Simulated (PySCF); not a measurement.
AlH6NO2, neutral, multiplicity 1. Atoms are numbered in the order given.

```xyz
10

Al     0.4533     0.3038     0.0000
H      2.0482     0.3700     0.0000
O     -0.3702     0.6357     1.4972
H     -0.2946     1.4564     1.9895
O     -0.3702     0.6357    -1.4972
H     -0.2946     1.4564    -1.9895
N     -0.1012    -1.6445     0.0000
H     -0.6815    -1.7744    -0.8330
H      0.6440    -2.3422     0.0000
H     -0.6815    -1.7744     0.8330
```
Charge 0, spin multiplicity 1.

The structure is a stationary point at B3LYP-D3(BJ)/def2-SVP. Other conformers were not sampled.

All values below come from PBE/def2-TZVP (PySCF).

Symmetry labels are those of the subgroup Cs that the program uses (full group Cs).

### Question
List the valence orbital energies around the gap with their symmetry. (The exact figures need the calculation; the answer reports its results.)

### Answer

```json
[
 {"orbital": "HOMO−7", "symmetry": "A'", "energy (eV)": "-11.79"},
 {"orbital": "HOMO−6", "symmetry": "A\"", "energy (eV)": "-10.67"},
 {"orbital": "HOMO−5", "symmetry": "A'", "energy (eV)": "-9.35"},
 {"orbital": "HOMO−4", "symmetry": "A'", "energy (eV)": "-7.86"},
 {"orbital": "HOMO−3", "symmetry": "A'", "energy (eV)": "-6.89"},
 {"orbital": "HOMO−2", "symmetry": "A\"", "energy (eV)": "-6.79"},
 {"orbital": "HOMO−1", "symmetry": "A\"", "energy (eV)": "-6.02"},
 {"orbital": "HOMO", "symmetry": "A'", "energy (eV)": "-5.89"},
 {"orbital": "LUMO", "symmetry": "A'", "energy (eV)": "-0.59"},
 {"orbital": "LUMO+1", "symmetry": "A'", "energy (eV)": "0.17"},
 {"orbital": "LUMO+2", "symmetry": "A\"", "energy (eV)": "0.94"},
 {"orbital": "LUMO+3", "symmetry": "A'", "energy (eV)": "1.38"}
]
```
